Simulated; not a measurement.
Reaction (redistribution): `N[AsH]CO` + `BN(C)C` → `OC[AsH2]` + `BN(C)CN`

Isolated molecules relaxed with PBE0-D4/def2-TZVP; ΔE leaves out vibrations. CCSD(T)/CBS adds triple-zeta CCSD(T) − MP2 to the extrapolated MP2 energy (def2 sets, frozen cores). Functionals use def2-TZVPP. For As outer-core shells are correlated without core-valence functions, which leaves a few kJ/mol of doubt a bond. Scalar relativity is left out up to krypton. One conformer a species, not always the lowest.

`N[AsH]CO`:

```xyz
10

N    -1.704    0.476    0.733
As   -0.703   -0.981    0.194
C     0.920   -0.124   -0.575
O     1.816    0.297    0.427
H    -1.558    1.311    0.180
H    -1.518    0.695    1.702
H    -1.373   -1.140   -1.169
H     1.380   -0.829   -1.281
H     0.632    0.769   -1.132
H     2.108   -0.474    0.922
```

`BN(C)C`:

Z-matrix (Å, degrees):
```
C
N 1 1.445
H 1 1.096 2 110.9
H 1 1.088 2 109.9 3 -120.3
H 1 1.096 2 110.9 3 119.4
C 2 1.445 1 113.1 3 -59.7
B 2 1.385 1 123.4 3 120.3
H 6 1.096 2 110.9 1 59.7
H 6 1.096 2 110.9 1 -59.6
H 6 1.088 2 109.9 1 -180.0
H 7 1.198 2 118.9 1 -180.0
H 7 1.198 2 118.9 1 0.0
```

`OC[AsH2]`:

Z-matrix (Å, degrees):
```
C
As 1 2.000
O 1 1.404 2 111.5
H 1 1.091 2 107.0 3 -116.6
H 1 1.094 2 110.4 3 125.7
H 2 1.528 1 93.9 3 -74.3
H 2 1.526 1 94.7 3 -166.1
H 3 0.961 1 108.7 2 70.1
```

`BN(C)CN`:

Z-matrix (Å, degrees):
```
C
N 1 1.447
H 1 1.096 2 110.9
H 1 1.096 2 110.9 3 -119.4
H 1 1.088 2 109.9 3 120.3
C 2 1.470 1 111.2 3 59.7
B 2 1.384 1 122.7 3 -120.3
N 6 1.423 2 117.6 1 -180.0
H 6 1.097 2 107.5 1 -57.1
H 6 1.097 2 107.5 1 57.1
H 7 1.198 2 118.3 1 0.0
H 7 1.196 2 120.8 1 -180.0
H 8 1.012 6 111.4 2 -59.9
H 8 1.012 6 111.4 2 59.9
```

(1) Is it downhill or uphill in electronic energy at CCSD(T)/CBS, and by how much? (Estimate.)

(2) What do these levels give: PBE-D4, ωB97X-V, B2PLYP, r2SCAN, SCS-MP2/def2-QZVPP, HF/CBS(def2)? (Best estimate.)

Largest T1 diagnostic among the species: 0.012.

Results:

(1) The calculation gave: Uphill: ΔE = +8.2 kcal/mol.

(2) The program gave: PBE-D4 6.9, ωB97X-V 7.8, B2PLYP 8.7, r2SCAN 7.4, SCS-MP2/def2-QZVPP 9.5, HF/CBS(def2) 9.2 kcal/mol.

Wall-clock times of runs on species here (8 to 14 atoms): PBE-D4/def2-TZVPP single point (4 runs), 1.2 to 6.5 s each; PBE0-D4/def2-TZVPP single point (4 runs), 1.2 to 6 s each; wB97X-V/def2-TZVPP single point (4 runs), 3 to 17 s each; PBE0-D4/def2-TZVP relaxation (4 runs), 10 to 36 s each; CCSD(T)/def2-TZVPP single point (4 runs), 73 s to 3.8 min each; PBE0-D4/def2-TZVP vibrational analysis (3 runs), 98 s to 5 min each. They ran on 2 to 4 threads of various AMD EPYC, Arm Neoverse and Intel Xeon processors (where recorded). Some hosts were shared, so the times are rough. The program was a development build.
